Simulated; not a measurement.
Program: an electronic-structure code. Geometries: PBE0-D4/def2-TZVP. ΔE: electronic, gas phase. CCSD(T)/CBS is the MP2 limit (def2-TZVPP, def2-QZVPP) plus CCSD(T) − MP2 in def2-TZVPP, frozen cores. Each species was taken in one conformer, which may not be the lowest.

`C=NB(C)[SiH3]` + `NC(O)(F)F` → `CB(O)[SiH3]` + `C=NC(N)(F)F`  (formal exchange of groups at a B–N bond)

```csv
species,HF/def2-QZVPP energy (Eh)
`C=NB(C)[SiH3]`,-448.54669
`NC(O)(F)F`,-368.00622
`CB(O)[SiH3]`,-430.55282
`C=NC(N)(F)F`,-386.01247
```

Q: Work out ΔE.

A: ΔE = (-430.55282) + (-386.01247) − (-448.54669) − (-368.00622) = -0.01238 Eh = -32.5 kJ/mol. CCSD(T)/CBS gives -27.7 kJ/mol.

Largest T1 diagnostic among the species: 0.015.

In def2-TZVPP, CCSD(T) changes the Hartree–Fock value by +4.7 kJ/mol (the triples alone add +1.3 kJ/mol) and MP2 changes it by +5.6 kJ/mol. From PBE to PBE0 (25 % exact exchange), in def2-TZVPP and without D4, ΔE moves by −4.9 kJ/mol.

Wall-clock times of runs on species here: CCSD(T)/def2-TZVPP single point (4 runs), 2.2 to 4.9 min each. They ran on 2 to 4 threads of various Arm Neoverse and Intel Xeon processors. Shared hosts; development build.
